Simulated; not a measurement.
The numbers below are computed, except where a source is named.
Rn VIII, configuration [Kr] 4d10 4f14 5s1 5p6 5d10 6s2 (not the ground configuration). Code: a radial shooting solver on a logarithmic mesh with Libxc functionals. Model: scalar-relativistic Kohn-Sham, PBE, spin-polarised, spherical densities, finite nucleus; open shells are filled with parallel spins first (spin-orbit coupling, left out, can overturn this in heavy ions); Fermi nuclear charge, rms radius 5.6915 fm.

Radial electron density D(r) = 4 pi r^2 rho(r):

```
   r/bohr * D(r) (the largest magnitude, 165, reaches the edge; | marks zero)
 0.002461 |               *
 0.002842 |                  *
 0.003283 |                     *
 0.003791 |                         *
 0.004378 |                            *
 0.005056 |                               *
 0.005839 |                                  *
 0.006744 |                                     *
 0.007788 |                                       *
 0.008995 |                                        *
  0.01039 |                                        *
    0.012 |                                       *
  0.01385 |                                     *
    0.016 |                                    *
  0.01848 |                                   *
  0.02134 |                                   *
  0.02465 |                                      *
  0.02846 |                                         *
  0.03287 |                                              *
  0.03796 |                                                   *
  0.04384 |                                                      *
  0.05063 |                                                      *
  0.05801 |                                                   *
    0.067 |                                              *
  0.07737 |                                           *
  0.08936 |                                           *
   0.1032 |                                               *
   0.1192 |                                                   *
   0.1376 |                                                   *
    0.159 |                                              *
   0.1836 |                                     *
    0.212 |                               *
   0.2448 |                              *
   0.2828 |                                 *
   0.3266 |                                   *
   0.3771 |                                *
   0.4356 |                         *
    0.503 |                 *
   0.5809 |            *
   0.6709 |          *
   0.7748 |         *
   0.8948 |        *
    1.033 |      *
    1.193 |    *
    1.378 |  *
    1.592 | *
    1.838 |*
    2.123 *
    2.452 *
    2.832 *
     3.27 *
    3.777 *
    4.362 *
```

D(r) has 4 maxima, at r = 0.00974, 0.0467, 0.129, 0.327 bohr, and minima at 0.0192, 0.0825, 0.233 bohr, inside which lie 1.86, 10.93, 30.18 electrons.

The run behind this took 0.36 s on one thread (processor not recorded).
